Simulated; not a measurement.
K, configuration [Ar] 3d1 (not the ground configuration).

All-electron calculation, scalar-relativistic Kohn-Sham, SCAN, spin-polarised, spherical densities, finite nucleus; open shells are filled with parallel spins first; meta-GGA in the generalised Kohn-Sham scheme; Fermi nuclear charge, rms radius 3.4349 fm. Program: a radial shooting solver on a logarithmic mesh with Libxc functionals.

Energy parts (eV):
total: -16388.595
kinetic: 16487.767
electron-nucleus: -38962.171
Hartree: 7000.378
exchange-correlation: -914.570

Orbitals (lengths in bohr, moments of r in powers of bohr; r(90%) holds 90 % of the orbital's charge):
orbital  occ.  eigenvalue (eV)  r(90%)      <r>
1s down     1        -3541.056   0.145  0.08107
1s up       1        -3541.052   0.145  0.08107
2s up       1        -361.5337   0.602   0.3862
2s down     1        -361.5234   0.602   0.3862
2p up       3        -285.9787   0.578   0.3499
2p down     3        -285.9735   0.578   0.3499
3s up       1         -38.6671    1.92    1.272
3s down     1         -38.6048    1.92    1.272
3p up       3         -21.3223    2.23    1.431
3p down     3         -21.2403    2.22    1.428
3d up       1          -0.6387    14.5    8.722

The highest occupied level is 3d up at -0.639 eV. The spin density at the nucleus is -0.02532 e/bohr^3 (1s 0.00300, 2s -0.01287, 3s -0.01545). Spin moment in Bohr magnetons: 1. Summed over all electrons, <r^2> = 114.8 bohr^2, which gives a Langevin (diamagnetic) susceptibility term of -90.9 x 10^-6 cm^3/mol.

The run behind this took 0.28 s (wall time) on one thread (processor not recorded).
